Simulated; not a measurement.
`BC([SiH3])S[SiH3]` at its PBE0-D4/def2-TZVP geometry, where that method's forces vanish. Total charge 0; spin multiplicity 1.

```xyz
14

B     1.1187    1.7679    0.8266
C     0.4342    0.6423    0.0486
Si   -1.2893    0.6101    0.8871
S     1.1755   -1.0106    0.2687
Si    0.3329   -2.0794   -1.3691
H     0.8621    2.9018    0.5407
H     1.8211    1.5318    1.7643
H     0.2495    0.8819   -1.0032
H    -2.0448    1.8555    0.5882
H    -1.1183    0.4711    2.3542
H    -2.0304   -0.5562    0.3524
H     0.5906   -1.3410   -2.6348
H    -1.1333   -2.2874   -1.2461
H     1.0313   -3.3877   -1.3775
```

Task: What forces (eV/Å) does PBE-D4/def2-TZVPP give on these atoms? (Estimate.)

Result: the program gave:
```
B1  -0.072 -0.006  0.018
C2   0.167  0.120 -0.002
Si3 -0.028  0.065  0.055
S4   0.194 -0.170  0.195
Si5 -0.035 -0.016 -0.029
H6  -0.029  0.117 -0.033
H7   0.078 -0.024  0.095
H8  -0.061  0.043 -0.211
H9  -0.089  0.121 -0.030
H10  0.014 -0.022  0.145
H11 -0.071 -0.129 -0.064
H12  0.024  0.069 -0.141
H13 -0.166 -0.030  0.003
H14  0.075 -0.138 -0.002
```

Wall times of runs on this molecule (14 atoms): PBE-D4/def2-TZVPP single point, 4.5 s; PBE0-D4/def2-TZVPP single point, 6.5 s; PBE0-D4/def2-TZVP relaxation, 84 s. They ran on 4 threads of Arm Neoverse V1. The hosts were shared with other jobs. The program was a development build.
